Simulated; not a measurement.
`C[SiH2]CF` → `C[SiH3]` + `[CH]F` at 298.15 K and 1 bar (formal loss of a carbene).

Gas-phase electronic energies from the program, PBE0-D4/def2-TZVP geometries. CBS: MP2 limit from def2 TZ/QZ plus the TZ coupled-cluster correction, frozen cores. This one scheme is used for every species. Each species was taken in one conformer, which may not be the lowest.

| species | CCSD(T)/CBS energy (Eh) | H − E (kJ/mol) | S (J/(mol·K)) |
| --- | --- | --- | --- |
| `C[SiH2]CF` | -469.18360 | 238.0 | 326.1 |
| `C[SiH3]` | -330.73916 | 173.3 | 255.5 |
| `[CH]F` | -138.29972 | 42.7 | 223.2 |

H − E and S are ideal-gas, rigid-rotor, harmonic terms from PBE0-D4/def2-TZVP, for one conformer and one mirror image of each species. 1 Eh = 2625.50 kJ/mol, R = 8.31446 J/(mol·K).

**Question.** By hand: ΔE, ΔH, ΔS and ΔG.

**Answer.** ΔE = (-330.73916) + (-138.29972) − (-469.18360) = 0.14472 Eh = 380.0 kJ/mol. Δ(H − E) = 173.3 + 42.7 − 238.0 = -22.0, so ΔH = 358.0 kJ/mol. ΔS = 255.5 + 223.2 − 326.1 = 152.6 J/(mol·K). ΔG = 358.0 − 298.15 × (152.6)/1000 = 312.5 kJ/mol.

**Question.** By hand: the equilibrium constant, and the temperature at which ΔG would vanish if ΔH and ΔS stayed fixed.

**Answer.** log₁₀ K = −ΔG/(RT ln 10) = -54.7. ΔG = 0 at ΔH/ΔS = 2346 K.

The number of gas molecules changes by +1, which sets the sign of ΔS. A doubt of 5 kJ/mol in ΔE shifts log₁₀ K by 0.9 here. Other conformers and mirror images would add mixing entropy, several J/(mol·K) or more a flexible species. These are equilibria of isolated gas molecules and say nothing of rates. Largest T1 diagnostic: 0.018 (customary marks: 0.02 for closed shells, 0.045 for open ones).

Wall times of runs on species here (3 to 11 atoms): PBE0-D4/def2-TZVP relaxation (3 runs), 2.9 to 26 s each; PBE0-D4/def2-TZVP vibrational analysis (3 runs), 5.5 s to 3.1 min each. They ran on 2 to 4 threads of Arm Neoverse V1 or Arm Neoverse V2 (where recorded). Some hosts were shared, so the times are rough. The program was a development build.
